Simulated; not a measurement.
Minus the highest occupied eigenvalue as an estimate of the ionisation energy, Es to Es19+. The LB94 potential has the -1/r tail that LDA and GGA lack but no energy functional. Method: scalar-relativistic Kohn-Sham, LB94 model potential, spin-polarised, spherical densities, finite nucleus; open shells are filled with parallel spins first (spin-orbit coupling, left out, can overturn this in heavy ions); Fermi nuclear charge, rms radius 5.85 fm (estimated from 0.836 A^(1/3) + 0.57 fm); computed with a radial shooting solver on a logarithmic mesh with Libxc functionals.

species  configuration     HOMO  -e(HOMO) (eV)  <r> (bohr)  IE, NIST (eV)       kind
Es       [Rn] 5f11 7s2  7s down          7.355        3.62          6.368       exp.
Es+      [Rn] 5f11 7s1    7s up         14.171        3.30           12.2  semi-emp.
Es2+         [Rn] 5f11  5f down         26.151        1.13           22.7  semi-emp.
Es3+         [Rn] 5f10  5f down         41.377        1.08           38.8  semi-emp.
Es4+          [Rn] 5f9  5f down         57.990        1.04             54     theory
Es5+          [Rn] 5f8  5f down         75.796        1.01             71     theory
Es6+          [Rn] 5f7    5f up         97.669       0.984             97     theory
Es7+          [Rn] 5f6    5f up         117.63       0.959            113     theory
Es8+          [Rn] 5f5    5f up         138.48       0.937            137     theory
Es9+          [Rn] 5f4  6p down         158.21        1.35            157     theory
Es10+     [Hg] 5f7 6p2    5f up         168.51       0.943            180     theory
Es11+     [Hg] 5f6 6p2    5f up         190.87       0.922            206     theory
Es12+     [Hg] 5f5 6p2    6p up         211.07        1.30            231     theory
Es13+     [Hg] 5f4 6p2    6p up         230.72        1.28            252     theory
Es14+     [Hg] 5f4 6p1    6p up         249.10        1.26            270     theory
Es15+         [Hg] 5f4    5f up         279.63       0.870            294     theory
Es16+         [Hg] 5f3    5f up         305.19       0.855            317     theory
Es17+         [Hg] 5f2    5f up         331.41       0.840            342     theory
Es18+         [Hg] 5f1    5f up         358.28       0.825            367     theory
Es19+             [Hg]       6s         411.54        1.04            398     theory

Reference values: NIST Atomic Spectra Database (exp. = measured, semi-emp. = semi-empirical, theory = theoretical value adopted there). Open shells are spherical and high-spin; term and fine-structure splittings are not resolved. Spin-orbit splitting is averaged out at the scalar-relativistic level.

Time and hardware: 20 timed runs behind this needed 0.38 to 5.6 s of wall time each (median 0.41 s), on one thread (processor not recorded).
